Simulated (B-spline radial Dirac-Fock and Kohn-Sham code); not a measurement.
Core and valence levels of Lr

System: the free lawrencium atom, configuration [Rn] 5f13 7s2 7p2 (an excited configuration); nuclear rms radius 5.9465 fm (A = 266).

Method: Dirac-Fock ΔSCF + Breit + QED. Computed with a radial B-spline solver. Correlation energy is missing from these numbers. Energies are counted from the vacuum level. Subshells whose hole state is unreliable or did not converge are left out.

All terms are in eV, carry their sign (relaxation lowers the binding energy) and add up to the binding energy; ⟨r⟩ is the mean radius of the orbital in the initial state.

```csv
subshell,−ε (Koopmans),relaxation,Gaunt,retardation,self-energy,vacuum polarisation,binding energy,⟨r⟩ (bohr)
1s,154198.8,-119.88,-796.24,77.62,-550.55,164.80,152974.6,0.011
2s,30347.0,-72.72,-103.59,8.48,-97.98,28.96,30110.1,0.047
2p1/2,29368.2,-79.59,-172.49,14.48,-15.02,5.21,29120.7,0.037
2p3/2,22532.1,-70.68,-101.46,25.88,-9.10,-0.80,22375.9,0.049
3s,8032.3,-43.27,-21.71,1.90,-22.98,6.91,7953.2,0.123
3p1/2,7581.2,-45.25,-35.47,2.33,-4.16,1.39,7500.0,0.115
3p3/2,5946.8,-40.33,-20.28,5.46,-2.55,-0.26,5888.8,0.136
3d3/2,5254.3,-44.55,-15.58,1.61,1.29,-0.29,5196.8,0.117
3d5/2,4950.0,-43.05,-11.05,1.76,0.56,-0.27,4897.9,0.123
4s,2235.6,-22.70,-5.36,0.48,-6.37,1.93,2203.6,0.265
4p1/2,2023.2,-23.05,-8.83,0.54,-1.03,0.37,1991.2,0.262
4p3/2,1568.7,-20.42,-4.51,1.38,-0.61,-0.09,1544.5,0.301
4d3/2,1236.7,-20.98,-2.81,0.24,0.41,-0.10,1213.5,0.294
4d5/2,1157.1,-20.26,-1.68,0.29,0.22,-0.09,1135.6,0.305
5s,551.4,-10.96,-1.29,0.10,-1.71,0.52,538.0,0.540
5p1/2,460.1,-10.66,-2.09,0.11,-0.22,0.09,447.3,0.555
5p3/2,340.5,-9.01,-0.93,0.33,-0.11,-0.04,330.7,0.634
5d3/2,205.3,-8.16,-0.39,0.02,0.14,-0.03,196.9,0.690
5d5/2,187.2,-7.70,-0.14,0.04,0.09,-0.03,179.4,0.717
5f,32.44,-5.45,0.20,-0.04,0.09,-0.02,27.22,0.961
6s,94.52,-3.46,-0.22,0.01,-0.35,0.11,90.62,1.174
6p1/2,63.21,-3.24,-0.33,0.01,-0.02,0.01,59.65,1.281
6p3/2,41.52,-2.44,-0.10,0.04,0.01,-0.01,39.02,1.536
7s,10.96,-0.54,-0.01,0.00,-0.03,0.01,10.39,3.200
7p,4.90,-0.23,-0.01,0.00,0.01,0.00,4.67,4.861
```

For the deepest level, K (1s), the Breit terms make up -0.470 % of the binding energy, QED -0.252 % and orbital relaxation -0.078 %.

Spin-orbit splittings: 2p 6744.8 eV, 3p 1611.2 eV, 3d 298.9 eV, 4p 446.7 eV, 4d 77.89 eV, 5p 116.5 eV, 5d 17.41 eV.
